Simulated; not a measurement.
`C[SiH](O)S[SiH3]` → `CS[SiH3]` + `O[SiH]` at 600 K and 1 bar (silylene formation by 1,1-elimination).

Program: an electronic-structure code. Geometries: PBE0-D4/def2-TZVP. ΔE: electronic, gas phase. CBS: MP2 limit from def2 TZ/QZ plus the TZ coupled-cluster correction, frozen cores. This one scheme is used for every species. Each species was taken in one conformer, which may not be the lowest.

```json
{"species": "`C[SiH](O)S[SiH3]`", "CCSD(T)/CBS energy (Eh)": "-1094.09185", "H − E (kJ/mol)": "309.7", "S (J/(mol·K))": "514.2"}
{"species": "`CS[SiH3]`", "CCSD(T)/CBS energy (Eh)": "-728.52947", "H − E (kJ/mol)": "217.4", "S (J/(mol·K))": "385.5"}
{"species": "`O[SiH]`", "CCSD(T)/CBS energy (Eh)": "-365.43832", "H − E (kJ/mol)": "81.5", "S (J/(mol·K))": "278.0"}
```

H − E and S are ideal-gas, rigid-rotor, harmonic terms from PBE0-D4/def2-TZVP, for one conformer and one mirror image of each species. 1 Eh = 2625.50 kJ/mol, R = 8.31446 J/(mol·K).

Question: By hand: ΔE, ΔH, ΔS and ΔG.

Answer: ΔE = (-728.52947) + (-365.43832) − (-1094.09185) = 0.12406 Eh = 325.7 kJ/mol. Δ(H − E) = 217.4 + 81.5 − 309.7 = -10.8, so ΔH = 314.9 kJ/mol. ΔS = 385.5 + 278.0 − 514.2 = 149.3 J/(mol·K). ΔG = 314.9 − 600 × (149.3)/1000 = 225.3 kJ/mol.

Question: By hand: the equilibrium constant, and the temperature at which ΔG would vanish if ΔH and ΔS stayed fixed.

Answer: log₁₀ K = −ΔG/(RT ln 10) = -19.6. ΔG = 0 at ΔH/ΔS = 2109 K.

The number of gas molecules changes by +1, which sets the sign of ΔS. A doubt of 5 kJ/mol in ΔE shifts log₁₀ K by 0.4 here. Other conformers and mirror images would add mixing entropy, several J/(mol·K) or more a flexible species. Modes under 60 cm⁻¹, often nearly free rotors, make the harmonic entropy too high. These are equilibria of isolated gas molecules and say nothing of rates. Largest T1 diagnostic: 0.016 (customary marks: 0.02 for closed shells, 0.045 for open ones).

Wall-clock times of runs on species here (4 to 13 atoms): PBE0-D4/def2-TZVP relaxation (3 runs), 2.1 to 32 s each; PBE0-D4/def2-TZVP vibrational analysis (3 runs), 6 s to 2.1 min each. They ran on 4 threads of Arm Neoverse V2 or Intel Xeon 6975P-C. The hosts were shared, so the times are rough. The program was a development build.
